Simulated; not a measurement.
Reactions of CH$_{4}$F$_{2}$OTi, SMILES `[CH3][Ti]([OH])([F])[F]`.

Gas-phase electronic energies from the program, PBE0-D4/def2-TZVP geometries. CCSD(T)/CBS is the MP2 limit (def2-TZVPP, def2-QZVPP) plus CCSD(T) − MP2 in def2-TZVPP, frozen cores. This one scheme is used for every species. Double bonds are as drawn, so ΔE can hold a change between cis and trans. DFT in def2-TZVPP. For Se, Ti outer-core shells are correlated without core-valence functions, which leaves a few kJ/mol of doubt a bond. Scalar relativity is left out up to krypton. One conformer a species, not always the lowest.

```json
{"reaction": "`[CH3][Ti]([OH])([F])[F]` + H–F → `[OH][Ti]([F])([F])[F]` + CH₄", "PBE0-D4 (kJ/mol)": "-194", "ωB97M-V (kJ/mol)": "-196", "MP2/CBS(def2) (kJ/mol)": "-181", "B2PLYP (kJ/mol)": "-206"}
{"reaction": "`[CH3][Ti]([OH])([F])[F]` + H₂O → `[CH3][Ti]([OH])([OH])[F]` + H–F", "PBE0-D4 (kJ/mol)": "48", "ωB97M-V (kJ/mol)": "50", "MP2/CBS(def2) (kJ/mol)": "39", "B2PLYP (kJ/mol)": "48"}
{"reaction": "`[CH3][Ti]([OH])([F])[F]` + HCl → `[CH3][Ti]([OH])([F])[Cl]` + H–F", "PBE0-D4 (kJ/mol)": "16", "ωB97M-V (kJ/mol)": "22", "MP2/CBS(def2) (kJ/mol)": "1", "B2PLYP (kJ/mol)": "19"}
{"reaction": "`[CH3][Ti]([OH])([F])[F]` + HCl → `[OH][Ti]([F])([F])[Cl]` + CH₄", "PBE0-D4 (kJ/mol)": "-178", "ωB97M-V (kJ/mol)": "-172", "MP2/CBS(def2) (kJ/mol)": "-176", "B2PLYP (kJ/mol)": "-185"}
{"reaction": "`[CH3][Ti]([OH])([F])[F]` + H₂Se → `[OH][Ti]([F])([F])[SeH]` + CH₄", "PBE0-D4 (kJ/mol)": "-130", "ωB97M-V (kJ/mol)": "-120", "MP2/CBS(def2) (kJ/mol)": "-134", "B2PLYP (kJ/mol)": "-136"}
{"reaction": "`[CH3][Ti]([OH])([F])[F]` + `O=C/C=C\\O` → `[CH3][Ti-]1([OH])([F])[O]C=CC=[O+]1` + H–F", "PBE0-D4 (kJ/mol)": "11", "ωB97M-V (kJ/mol)": "10", "MP2/CBS(def2) (kJ/mol)": "-6", "B2PLYP (kJ/mol)": "13"}
{"reaction": "`[CH3][Ti]([OH])([F])[F]` + `O=C/C=C\\O` → `[OH][Ti-]1([F])([F])[O]C=CC=[O+]1` + CH₄", "PBE0-D4 (kJ/mol)": "-184", "ωB97M-V (kJ/mol)": "-187", "MP2/CBS(def2) (kJ/mol)": "-186", "B2PLYP (kJ/mol)": "-193"}
{"reaction": "`[CH3][Ti]([OH])([F])[F]` + H₂S → `[OH][Ti]([F])([F])[SH]` + CH₄", "PBE0-D4 (kJ/mol)": "-123", "ωB97M-V (kJ/mol)": "-114", "MP2/CBS(def2) (kJ/mol)": "-122", "B2PLYP (kJ/mol)": "-128"}
{"reaction": "`[CH3][Ti]([OH])([F])[F]` + `C[SeH]` → `C[Se][Ti]([OH])([F])[F]` + CH₄", "PBE0-D4 (kJ/mol)": "-130", "ωB97M-V (kJ/mol)": "-120", "MP2/CBS(def2) (kJ/mol)": "-138", "B2PLYP (kJ/mol)": "-137"}
{"reaction": "`[CH3][Ti]([OH])([F])[F]` + NH₃ → `[CH3][Ti]([NH2])([OH])[F]` + H–F", "PBE0-D4 (kJ/mol)": "106", "ωB97M-V (kJ/mol)": "110", "MP2/CBS(def2) (kJ/mol)": "92", "B2PLYP (kJ/mol)": "109"}
```

(1) Give the CCSD(T)/CBS values in the same order. (Estimate.)

Largest T1 diagnostic: 0.024, for `[OH][Ti]([F])([F])[SH]`.

Results:

(1) The calculation gave: -181, 42, 10, -169, -123, -9, -193, -114, -126, 96 kJ/mol.

Wall-clock times of runs on species here (2 to 16 atoms): PBE0-D4/def2-TZVPP single point (20 runs), 0.15 to 8 s each on 2 to 4 threads, plus one NVIDIA H100 GPU for 4 of the runs; CCSD(T)/def2-QZVPP single point (8 runs), 0.75 to 15 s each on 2 threads, plus one NVIDIA H100 GPU for one of the runs; MP2/def2-QZVPP single point (12 runs), 3.4 to 39 s each on 2 to 4 threads, plus one NVIDIA H100 GPU for 5 of the runs; PBE0-D4/def2-TZVP vibrational analysis (17 runs), 0.8 s to 4.3 min each on 2 to 4 threads, plus one NVIDIA H100 GPU for 3 of the runs. They ran on various AMD EPYC, Arm Neoverse and Intel Xeon processors (where recorded). Some hosts and some GPUs were shared with other jobs. The program was a development build.
